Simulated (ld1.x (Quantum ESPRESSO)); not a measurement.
**PBEsol PAW dataset for francium (Fr), fully relativistic all-electron reference.**

Fr (Z = 87), PAW, made with ld1.x (Quantum ESPRESSO) 7.5 (PBEsol, fully relativistic). Core [Xe] 4f14 5d10, reference 6s2 6p6 7s1 7p0. Waves: 6s (bound): rcut 2.25, rcutus 2.35 bohr; 7s (bound): rcut 2.25, rcutus 2.35 bohr; 6p (bound): rcut 2.95, rcutus 3.55 bohr; 7p (bound, empty): rcut 2.95, rcutus 3.55 bohr; 6d channel at 0.05 Ry: rcut 2.95, rcutus 3.60 bohr. Local part: all-electron potential smoothed inside 3.60 bohr (lloc = -1). Core correction: Bessel-smoothed model core, default radius (core density twice the valence density). Augmentation charge: GAUSS, radius 1.85 bohr.

Open shells are filled in proportion to 2j + 1 (rel_dist='average').

All-electron outer shells of the reference configuration (PBEsol, scalar-relativistic, ld1.x):

```
shell  level (eV)  outermost node (bohr)  outermost maximum (bohr)
   5d      -57.61                   0.47                      0.90
   6s      -28.53                   0.88                      1.58
   6p      -12.24                   1.01                      1.93
   7s       -2.17                   2.12                      4.58
   7p       -0.58                   2.81                      6.92
```

Calculated quality:

```json
{"Configuration tests": "test run stopped at test 3 of 5 (negative rho)"}
```

The ghost test of this file was not conclusive.

Generation and tests took about 2.2 s on one core of a shared server CPU.
